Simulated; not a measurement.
Reactions of `[OH][Al]([F])[CH2][SiH3]`.

Calculated with an electronic-structure code (gas phase, PBE0-D4/def2-TZVP geometries, no zero-point term in ΔE). CCSD(T)/CBS is the MP2 limit (def2-TZVPP, def2-QZVPP) plus CCSD(T) − MP2 in def2-TZVPP, frozen cores. This one scheme is used for every species. Elements past krypton have def2 core potentials. For Se, Sn outer-core shells are correlated without core-valence functions, which leaves a few kJ/mol of doubt a bond. Scalar relativity is left out up to krypton. Each species was taken in one conformer, which may not be the lowest. Close contacts that the SMILES don't draw, and that count in the energies: Se···Al 2.74 Å in `[OH][Al]([F])[CH2][SeH]`.

Q: Order these by ΔE at CCSD(T)/CBS, lowest first. (An estimate is asked.)
A. `[OH][Al]([F])[CH2][SiH3]` + H₂Se → `[OH][Al]([F])[CH2][SeH]` + SiH₄
B. `[OH][Al]([F])[CH2][SiH3]` + `[SiH3][SnH3]` → `[SiH3][SiH2][SnH3]` + `[CH3][Al]([OH])[F]`
C. `[OH][Al]([F])[CH2][SiH3]` + `C[O][Zn][O]C` → `C[O][Zn][O][SiH3]` + `C[CH2][Al]([OH])[F]`
D. `[OH][Al]([F])[CH2][SiH3]` + H₂O → `[OH][Al]([OH])[F]` + `C[SiH3]`

A: C (-1.55 eV), D (-1.16 eV), B (-0.03 eV), A (+0.52 eV).

Largest T1 diagnostic: 0.017, for `C[O][Zn][O]C`.

Wall-clock times of runs on species here: PBE0-D4/def2-TZVP vibrational analysis (12 runs), 0.8 s to 3 min each. They ran on 2 to 4 threads of various AMD EPYC and Arm Neoverse processors (where recorded), plus one NVIDIA H100 GPU for one of the runs. Some shared hosts and GPUs; development build.
